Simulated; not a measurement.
Reactions of CH$_{6}$B$_{2}$O (`CBBO`).

Calculated with an electronic-structure code (gas phase, PBE0-D4/def2-TZVP geometries, no zero-point term in ΔE). CCSD(T)/CBS adds triple-zeta CCSD(T) − MP2 to the extrapolated MP2 energy (def2 sets, frozen cores). This one scheme is used for every species, atoms too. Functionals use def2-TZVPP. No spin–orbit coupling; open shells (•) take unrestricted orbitals. Spin–orbit coupling would lower the free atoms: a little for B, C, O. Elements past krypton have def2 core potentials. For Ge, Sn outer-core shells are correlated without core-valence functions, so the limit isn't a true one: a few kJ/mol of doubt a bond, and 10 to 20 or more in all where bonds break to atoms. Scalar relativity is left out up to krypton. Each species was taken in one conformer, which may not be the lowest.

```
                                          reaction  CCSD(T)/CBS(def2) (kcal/mol)
           `CBBO` + `N[SiH3]` → `OBN[SiH3]` + `BC`                         -35.6
                    `CBBO` → 2 B• + C• + 6 H• + O•                         901.3
`CBBO` + `[OH][SnH2][F]` → `C[O][SnH2][F]` + `BBO`                             ?
                    `CBBO` + CH₃OH → `CBCO` + `BO`                          -8.1
                    `CBBO` + CH₃SH → `CSBO` + `BC`                         -24.6
                   `CBBO` + `OBF` → `OBOBF` + `BC`                             ?
  `CBBO` + `B[NH][GeH3]` → `B[N](C)[GeH3]` + `BBO`                             ?
     `CBBO` + `N[SiH](O)F` → `CBO[SiH](N)F` + `BO`                         -40.6
                 `CBBO` + SiH₄ → `OBB[SiH3]` + CH₄                           0.7
                       `CBBO` + NH₃ → `CBBN` + H₂O                          -1.7
```

Q: Fill in the missing values. (Best estimate.)

A: Computed: `CBBO` + `[OH][SnH2][F]` → `C[O][SnH2][F]` + `BBO`: +24.3 kcal/mol; `CBBO` + `OBF` → `OBOBF` + `BC`: -33.4 kcal/mol; `CBBO` + `B[NH][GeH3]` → `B[N](C)[GeH3]` + `BBO`: +17.5 kcal/mol.

Largest T1 diagnostic: 0.014, for `OBB[SiH3]`.

Wall times of runs on species here (3 to 13 atoms): PBE0-D4/def2-TZVPP single point (24 runs), 0.2 to 4.4 s each on 2 to 4 threads, plus one NVIDIA H100 GPU for one of the runs; PBE0-D4/def2-TZVP vibrational analysis (23 runs), 0.8 s to 2.2 min each on 2 to 4 threads, plus one NVIDIA H100 GPU for one of the runs. They ran on various AMD EPYC, Arm Neoverse and Intel Xeon processors (where recorded). Some hosts and some GPUs were shared with other jobs. The program was a development build.
